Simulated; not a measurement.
The numbers below are computed, except where a source is named.
Ionisation ladder of erbium, from Er22+ to Er43+. Each ion is in the ground configuration listed by NIST, and IE = E(next ion) - E(this ion). Code: a radial shooting solver on a logarithmic mesh with Libxc functionals. Model: Dirac Kohn-Sham, BLYP, spin-unpolarised, spherical densities, finite nucleus; open shells fill j = l - 1/2 first; Fermi nuclear charge, rms radius 5.2516 fm.

species	configuration	IE, Delta-SCF (eV)	-e(HOMO) (eV)	HOMO	<r> HOMO (bohr)	IE, NIST (eV)	kind	error (eV)
Er22+	[Kr] 4d10	769.80	748.63	4d5/2	0.524	770	theory	-0.2
Er23+	[Kr] 4d9	812.55	791.07	4d5/2	0.518	810	theory	+2.6
Er24+	[Kr] 4d8	855.94	834.14	4d5/2	0.513	853	theory	+2.9
Er25+	[Kr] 4d7	899.95	877.84	4d5/2	0.508	899	theory	+1.0
Er26+	[Kr] 4d6	944.58	922.16	4d5/2	0.503	943	theory	+1.6
Er27+	[Kr] 4d5	989.81	967.10	4d5/2	0.498	989	theory	+0.8
Er28+	[Kr] 4d4	1047.5	1024.3	4d3/2	0.487	1046	theory	+1.5
Er29+	[Kr] 4d3	1094.5	1070.9	4d3/2	0.483	1092	theory	+2.5
Er30+	[Kr] 4d2	1142.0	1118.2	4d3/2	0.479	1142	theory	0.0
Er31+	[Kr] 4d1	1190.1	1166.0	4d3/2	0.474	1188	theory	+2.1
Er32+	[Kr]	1372.8	1348.8	4p3/2	0.478	1370	theory	+2.8
Er33+	[Ar] 3d10 4s2 4p5	1420.9	1396.8	4p3/2	0.474	1416	theory	+4.9
Er34+	[Ar] 3d10 4s2 4p4	1469.4	1445.1	4p3/2	0.471	1468	theory	+1.4
Er35+	[Ar] 3d10 4s2 4p3	1518.1	1493.7	4p3/2	0.468	1516	theory	+2.1
Er36+	[Ar] 3d10 4s2 4p2	1631.5	1605.9	4p1/2	0.447	1625	theory	+6.5
Er37+	[Ar] 3d10 4s2 4p1	1682.7	1657.1	4p1/2	0.444	1678	theory	+4.7
Er38+	[Ar] 3d10 4s2	1815.1	1789.7	4s1/2	0.444	1803	theory	+12.1
Er39+	[Ar] 3d10 4s1	1866.0	1840.4	4s1/2	0.441	1858.5	semi-emp.	+7.5
Er40+	[Ar] 3d10	3156.9	3100.2	3d5/2	0.199	3157	theory	-0.1
Er41+	[Ar] 3d9	3271.4	3213.9	3d5/2	0.197	3265	theory	+6.4
Er42+	[Ar] 3d8	3387.3	3329.1	3d5/2	0.195	3381	theory	+6.3
Er43+	[Ar] 3d7	3504.7	3445.8	3d5/2	0.194	3505	theory	-0.3

Reference values: NIST Atomic Spectra Database (exp. = measured, semi-emp. = semi-empirical, theory = theoretical value adopted there). The ionisation energy per charge of the ion left behind rises most, in proportion, at Er40+ ([Ar] 3d10), from 46.649 to 76.999 eV. Spin polarisation and multiplet splitting are left out, so open shells lie too high by an amount that depends on their filling.

Beside tabulated values, note that spin-unpolarised runs miss the spin-polarisation part of the exchange energy of open shells.

Run times: 23 timed runs behind this took 0.06 to 0.1 s of wall time each (median 0.09 s), on one thread (processor not recorded).
